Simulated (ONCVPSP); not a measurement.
What one change does to a pseudopotential (Cf (Z = 98), ONCV)

```
Element                 : Cf (Z = 98)
Generator               : ONCVPSP 4.0.1
Type                    : optimised norm-conserving Vanderbilt (ONCV)
Functional              : LDA (Perdew-Zunger)
Relativity              : scalar-relativistic
Frozen core             : [Xe] 4f14 5d10 5f9
Valence charge          : 11
Reference configuration : 6s2 6p6 6d1 7s2
Partial waves           : 6s+7s: rc 2.35 bohr, ncon 5, nbas 9, qcut 6.7 1/bohr, 2 projectors; 6p: rc 2.10 bohr, ncon 4, nbas 7, qcut 6.6 1/bohr, 3 projectors, debl 1.1 Ha; 6d: rc 3.10 bohr, ncon 4, nbas 9, qcut 6.1 1/bohr, 2 projectors, debl 1 Ha
Local potential         : polynomial inside 1.60 bohr (lpopt 3, dvloc0 0 Ha)
Core correction         : none
```

Change: all radii scaled by about 1.21 (s 2.86, p 2.54, d 3.76 bohr); local potential polynomial inside 1.94 bohr (lpopt 3, dvloc0 0 Ha).

Cutoffs: the cutoffs (Ha) at which the residual kinetic energy of the hardest occupied pseudo-wave falls to 1 and 0.1 mHa per electron; they do not see the model core or the augmentation charge, which bear on the density cutoff. Errors are all-electron minus pseudo energies relative to the spin-unpolarised reference configuration.

What does the change do?

The potential gets softer (15 Ha and 17 Ha → 11 Ha and 14 Ha); of the 3 tests that both files solve, the error grows in 1 and shrinks in 1 by more than 15 % and 0.3 meV (median size 1.4 → 2.6 meV); neither file shows a bound ghost. A larger radius leaves more room for a smooth pseudo-wave, so fewer plane waves are needed.

```tsv
quantity	base	changed
cutoff, loose	15 Ha	11 Ha
cutoff, tight	17 Ha	14 Ha
loose cutoff by channel	s 15 Ha, p 14 Ha, d 6.6 Ha	s 11 Ha, p 9.8 Ha, d 5.3 Ha
bound ghosts	none	none
GHOST(+) flags under 300 eV	s at 145.0 eV	s at 229.7 eV
tests with a reliable result	3 of 4	3 of 4
error for 6s2 6p6 6d1 7s1, meV [ΔE 7.62 eV]	-1.4	-2.6
error for 6s2 6p6 6d1 7s0, meV [ΔE 21.15 eV]	+11	+4.0
error for 6s2 6p6 6d1 7s1.5, meV [ΔE 3.11 eV]	-1.3	-1.5
```

Of two timed runs behind this, the shorter needed 5.1 s of wall time and the longer 5.4 s, on one thread (processor not recorded).
